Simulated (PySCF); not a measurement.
**Dy(NC)3: one run**

Dy(NC)3 (singlet in the valence; each metal's 4f electrons, 9 of them, lie in its core potential, out of spins and levels). PySCF 2.14.0, RKS PBE, Dy lcecp-1-SVP with ECP55, N def2-SVP, C def2-SVP; non-relativistic Hamiltonian with scalar-relativistic core potentials where named; density fitting; no spin-orbit coupling. Purpose: level PBE.

```python
mol = gto.M(atom='''
Dy    -0.00000     0.00000     0.00000
N      2.20442     0.00003    -0.00000
C      3.39558     0.00005    -0.00000
N     -1.10224     1.90907    -0.00000
C     -1.69783     2.94063    -0.00000
N     -1.10218    -1.90910     0.00000
C     -1.69774    -2.94068     0.00000''',
    basis={'Dy': 'lcecp-1-SVP', 'N': 'def2-SVP', 'C': 'def2-SVP'},
    ecp={'Dy': 'lcecp-1-SVP'},
    charge=0, spin=0)
mf = dft.RKS(mol, xc='PBE')
mf.grids.atom_grid = (75, 302)  # f atoms: unpruned, at least (60, 302)
mf = mf.density_fit()  # fitting sets: Dy AutoAux, N def2-universal-JKFIT, C def2-universal-JKFIT
mf.conv_tol = 1e-08; mf.max_cycle = 55
mf.kernel(dm0)  # dm0: converged density of the relaxed state
mf.nuc_grad_method().kernel()
```

Run from Python with OMP_NUM_THREADS=2; the lines above give its settings. Where DIIS fails, smearing, a level shift and second-order steps follow.
It took 5.6 s on 2 threads of Arm Neoverse V2, on a shared host, from an already converged density.

(1) Where do the frontier levels lie, over both spins?

(2) What are the Mulliken charges and spins?

(3) What forces act on the atoms (eV/Å)?

The geometry was relaxed with r2SCAN (Dy lcecp-1-SVP with ECP55, N def2-SVP, C def2-SVP).

An lcecp potential fixes the number of 4f electrons, so in runs with it no electron can move into or out of that shell.

## Answers

(1) HOMO -7.17 eV, LUMO -4.37 eV. The 4f levels lie in the core potential and are missing.

(2) 
| atom | charge (e) | spin (e) |
| --- | --- | --- |
| Dy1 | 1.195 | 0.000 |
| N2 | -0.264 | 0.000 |
| C3 | -0.135 | 0.000 |
| N4 | -0.264 | 0.000 |
| C5 | -0.135 | 0.000 |
| N6 | -0.264 | 0.000 |
| C7 | -0.135 | 0.000 |
The spin of the 4f electrons in the core isn't counted.

(3) 
```
Dy   0.01  0.00  0.00
N   -0.88  0.00  0.00
C    0.88  0.00  0.00
N    0.44 -0.76  0.00
C   -0.44  0.76  0.00
N    0.44  0.76  0.00
C   -0.44 -0.76  0.00
```
Forces carry noise of the integration grid, about 0.01 to 0.03 eV/Å.
